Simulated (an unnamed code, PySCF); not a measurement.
This singlet lies 1.49 eV below the relaxed triplet at the level composite: frozen-core CCSD(T) with HF/cc-pVQZ and the correlation energy extrapolated as X^-3 from cc-pVTZ and cc-pVQZ, plus CCSDT(Q) minus CCSD(T) in cc-pVDZ // PBE0-D3(BJ)/def2-TZVP (unnamed code).

Computed with PBE0-D3(BJ)/def2-TZVP (PySCF).

```python
import json, numpy as np
from pyscf import gto, dft
from fastk import lowrank_exchange
atoms = """
Si    -0.303534     0.767686    -0.000000
Cl     1.487206    -0.284909    -0.000005
H     -1.183671    -0.482777     0.000005
"""
def scf(charge, spin, dm0=None):
    mol = gto.M(atom=atoms, basis='def2-tzvp', ecp={}, charge=charge, spin=spin, verbose=4, max_memory=1680)
    mf = dft.KS(mol, xc='pbe0').density_fit(auxbasis="def2-universal-jkfit")
    mf.disp = 'd3bj'
    mf.grids.level = 3
    mf.conv_tol = 1e-8
    mf.max_cycle = 60
    mf.kernel(dm0)
    if not mf.converged:
        mf = mf.newton().run(mf.mo_coeff, mf.mo_occ).undo_soscf()
    return mf
mf = scf(0, 0)
lowrank_exchange(mf)  # same exchange matrices as the stock routine, built faster for response steps
e, occ = np.ravel(mf.mo_energy), np.ravel(mf.mo_occ)
ev = 27.211386245988
occupied, empty = np.sort(e[occ > 0]) * ev, np.sort(e[occ == 0]) * ev
print("highest occupied levels (eV):", np.round(occupied[-6:], 3))
print("lowest empty levels (eV):", np.round(empty[:6], 3))
res = dict(converged=bool(mf.converged), energy=mf.e_tot, dispersion=float(mf.get_dispersion()) if mf.do_disp() else 0.0, nlc=bool(mf.do_nlc()), nao=mf.mol.nao, cycles=mf.cycles,
           occupied=occupied[-8:].tolist(), empty=empty[:8].tolist(), dipole=mf.dip_moment().tolist(), s2=float(mf.spin_square()[0]),
           mulliken=mf.mulliken_pop(verbose=3)[1].tolist(), meta_lowdin=mf.mulliken_meta(verbose=3)[1].tolist())
mf.grids = dft.gen_grid.Grids(mf.mol).set(level=1).build()  # coarser grid for the response steps
res["stable_to_uks"] = bool(mf.stability(internal=False, external=True, return_status=True)[3])
json.dump(res, open("result.json", "w"))
```

Output (fastk is a local helper that only speeds up exchange builds; the second block of atomic charges is the meta-Löwdin one):

```
nuclear repulsion = 68.8359013394673
number of shells = 30
number of NR pGTOs = 134
number of NR cGTOs = 80
basis = def2-tzvp
ecp = {}

******** <class 'pyscf.df.df_jk.DFRKS'> ********
method = DFRKS
initial guess = minao
damping factor = 0
level_shift factor = 0
DIIS = <class 'pyscf.scf.diis.CDIIS'>
diis_start_cycle = 1
diis_space = 8
diis_damp = 0
SCF conv_tol = 1e-08
SCF conv_tol_grad = None
SCF max_cycles = 60
direct_scf = False
XC library pyscf.dft.libxc version 7.1.2
    S. Lehtola, C. Steigemann, M. J. T. Oliveira, and M. A. L. Marques,  SoftwareX 7, 1–5 (2018)
XC functionals = pbe0
    C. Adamo and V. Barone,  J. Chem. Phys. 110, 6158 (1999)
    M. Ernzerhof and G. E. Scuseria,  J. Chem. Phys. 110, 5029 (1999)
radial grids:
    Treutler-Ahlrichs [JCP 102, 346 (1995); DOI:10.1063/1.469408] (M4) radial grids

becke partition: Becke, JCP 88, 2547 (1988); DOI:10.1063/1.454033
grids dens level: 3
symmetrized grids: False
small_rho_cutoff = 0
Initial guess from minao.
tot grids = 47872
******** <class 'pyscf.df.df.DF'> ********
auxbasis = def2-universal-jkfit
Calc dispersion correction with DFTD3.
Parameters: xc=pbe0, version=d3bj, atm=False
init E= -749.994701811286
  HOMO = -0.235212202782076  LUMO = -0.122175239259516  gap/eV = 3.07589
cycle= 1 E= -750.007904885898  delta_E= -0.0132  |g|= 0.259  |ddm|= 1.37
  HOMO = -0.256868590763098  LUMO = -0.127685502116751  gap/eV = 3.51525
cycle= 2 E= -749.991091690615  delta_E= 0.0168  |g|= 0.36  |ddm|= 0.606
  HOMO = -0.255247746967161  LUMO = -0.109803875248868  gap/eV = 3.95773
cycle= 3 E= -750.028308151188  delta_E= -0.0372  |g|= 0.0279  |ddm|= 0.332
  HOMO = -0.256581546937664  LUMO = -0.109214545789989  gap/eV = 4.01006
cycle= 4 E= -750.028446199196  delta_E= -0.000138  |g|= 0.006  |ddm|= 0.0243
  HOMO = -0.256794658703136  LUMO = -0.109083716434672  gap/eV = 4.01942
cycle= 5 E= -750.02845429877  delta_E= -8.1e-06  |g|= 0.00151  |ddm|= 0.00721
  HOMO = -0.256857384860496  LUMO = -0.109163931943264  gap/eV = 4.01894
cycle= 6 E= -750.02845487873  delta_E= -5.8e-07  |g|= 0.000412  |ddm|= 0.00124
  HOMO = -0.25681246496962  LUMO = -0.10912452340736  gap/eV = 4.01879
cycle= 7 E= -750.028454920075  delta_E= -4.13e-08  |g|= 4.67e-05  |ddm|= 0.000434
  HOMO = -0.256814345409516  LUMO = -0.109127907401742  gap/eV = 4.01875
cycle= 8 E= -750.028454920787  delta_E= -7.12e-10  |g|= 1.44e-05  |ddm|= 5.95e-05
  HOMO = -0.256814293725796  LUMO = -0.10912812487819  gap/eV = 4.01875
Extra cycle  E= -750.028454920802  delta_E= -1.56e-11  |g|= 1.36e-05  |ddm|= 2.64e-05
converged SCF energy = -750.028454920802
highest occupied levels (eV): [-23.228 -14.274 -10.756  -9.928  -9.642  -6.988]
lowest empty levels (eV): [-2.97  -0.072  1.461  4.087  4.513  4.733]
Calc dispersion correction with DFTD3.
Parameters: xc=pbe0, version=d3bj, atm=False
Dipole moment(X, Y, Z, Debye): -0.93680,  0.26117,  0.00000
 ** Mulliken atomic charges  **
charge of    0Si =      0.24070
charge of    1Cl =     -0.21919
charge of    2H =     -0.02151
 ** Mulliken atomic charges  **
charge of    0Si =      0.34982
charge of    1Cl =     -0.24887
charge of    2H =     -0.10095
tot grids = 15200
rhf_real2complex: lowest eigs of H = [0.07956608 0.18292502 0.19079951]
<class 'pyscf.df.df_jk.DFRKS'> wavefunction is stable in the real -> complex stability analysis
rhf_external: lowest eigs of H = [0.01675211 0.12411552 0.15524913]
<class 'pyscf.df.df_jk.DFRKS'> wavefunction is stable in the RHF/RKS -> UHF/UKS stability analysis
```

Cost: roughly 5 core-seconds.
